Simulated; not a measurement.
**Redistribution: C4H5F + C3H5F3O → C4H6 + C3H4F4O**

Species: C4H5F `FC1C=CC1`, singlet; C3H5F3O `COC(F)C(F)F`, singlet; C4H6 (cyclobutene) `C1=CCC1`, singlet; C3H4F4O `FCOC(F)C(F)F`, singlet. The partners trade F for H; both sit on C, so the bond types are kept.

Shapes, held fixed at every level: PBE0-D4/def2-TZVP. Flexible molecules stand in one conformer, not always the lowest. Programs: an electronic-structure code. Electronic energies: no zero-point or thermal term.

```
               level                    kind  ΔE (kJ/mol)  less CCSD(T)/CBS estimate
       HF/def2-TZVPP            Hartree–Fock        -18.9                       -1.3
r2SCAN-D4/def2-TZVPP                meta-GGA        -18.4                       -0.8
 B3LYP-D4/def2-TZVPP           global hybrid        -16.6                       +1.0
  PBE0-D4/def2-TZVPP           global hybrid        -18.7                       -1.1
  wB97X-V/def2-TZVPP  range-separated hybrid        -17.5                       +0.1
     CCSD/def2-TZVPP   coupled cluster or CI        -19.8                       -2.2
CCSD(T)/CBS estimate   coupled cluster or CI        -17.6                        0.0
```

The highest level, CCSD(T)/CBS estimate, gives ΔE = -17.6 kJ/mol; the levels span -19.8 to -16.6. The column of differences is taken from that level and isn't an error. No measured value is set beside it here. The CBS estimate extrapolates MP2 from def2-TZVPP and def2-QZVPP and adds CCSD(T) − MP2 in the triple-zeta set, cores frozen.

Cost: 23 of the runs behind this (inputs of 10 to 12 atoms) took 1.9 s to 5.7 min of wall time each (median 5 s), on 2 to 8 threads of AMD EPYC 7R13 or Arm Neoverse V2 (where recorded), plus one NVIDIA H100 GPU for 5 of the runs. Some hosts and some GPUs were shared with other jobs. The program was a development build.
